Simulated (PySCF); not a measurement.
## Nuclear quadrupole coupling in Cu(tzH)Me

Cu(tzH)Me, C3H6CuN3 (singlet state).
Geometry (PBE0-D3(BJ)/def2-SVP, Å), atoms numbered from 1 in this order:
```
atom  x, y, z in Å
Cu1    0.0399    0.1299   -1.4145
N2     0.0755    0.1573    0.5204
C3    -0.3583   -0.8353    1.3430
C4    -0.1491   -0.4150    2.6339
N5     0.3999    0.8114    2.4815
N6     0.5328    1.1512    1.2151
H7    -0.7794   -1.7597    0.9582
H8    -0.3397   -0.8682    3.6023
H9     0.7032    1.4624    3.1976
C10   -0.0164    0.0413   -3.3200
H11   -1.0495   -0.0309   -3.7053
H12    0.5340   -0.8341   -3.7101
H13    0.4377    0.9377   -3.7799
```

Field gradients from the PBE0/pcSseg-1 (pcSseg-2 on Cu) density (PySCF, non-relativistic), principal values in atomic units, ordered |Vxx| ≤ |Vyy| ≤ |Vzz|:

```tsv
atom	Vxx	Vyy	Vzz
Cu1	0.5035	0.5615	-1.0650
N2	0.2565	0.5376	-0.7942
N5	0.1395	0.4279	-0.5673
N6	0.1817	0.8175	-0.9993
```

Task: Find the asymmetry η = (Vxx − Vyy)/Vzz and the couplings χ = eQV/h (234.96 MHz × Q in barn × V in au), with Q(63Cu) = −0.22 b, Q(14N) = 0.02044 b.

Result: 
```
atom                     environment  nucleus     η  χzz (MHz)  χxx (MHz)  χyy (MHz)
 Cu1        copper bonded to C and N     63Cu  0.05      55.05     -26.03     -29.02
  N2  nitrogen bonded to C, Cu and N      14N  0.35     -3.814      1.232      2.582
  N5   nitrogen bonded to C, N and H      14N  0.51     -2.725      0.670      2.055
  N6          nitrogen bonded to 2 N      14N  0.64     -4.799      0.873      3.926
```

Task: What is Vzz at N2 in SI units (1 au = 9.71736 × 10²¹ V/m²)?

Result: -0.7942 au = -7.717 × 10²¹ V/m².

Task: And the gradient at the other heavy atoms, for which no coupling is worked out here?

Result: 
| atom | environment | Vzz (au) | η |
| --- | --- | --- | --- |
| C3 | carbon bonded to C, N and H | -0.205 | 0.52 |
| C4 | carbon bonded to C, N and H | -0.259 | 0.07 |
| C10 | carbon bonded to Cu and 3 H | -0.156 | 0.01 |

Task: What couplings would deuterons (Q(2H) = 0.00286 b) have in place of the hydrogens, at this geometry?

Result: 
```tsv
atom	bonded to	bond length (Å)	Vzz (au)	η	χzz (kHz)
H7	C3	1.086	0.3096	0.08	208
H8	C4	1.086	0.3116	0.09	209
H9	N5	1.014	0.3773	0.15	254
H11	C10	1.105	0.3033	0.07	204
H12	C10	1.105	0.3030	0.07	204
H13	C10	1.105	0.3028	0.07	203
```

Geometry: PBE0-D3(BJ)/def2-SVP; no solvent, vibrations or thermal averaging. A larger basis could move these couplings by a tenth or more. Field gradients at transition-metal nuclei can change strongly with the functional.

The PBE0/pcSseg-1 Cu:pcSseg-2 NMR shielding run behind this (13 atoms in its input) took 44 s of wall time on one thread of Intel Xeon Platinum 8488C, with a peak memory of 1.1 GiB. The host was shared with other jobs.
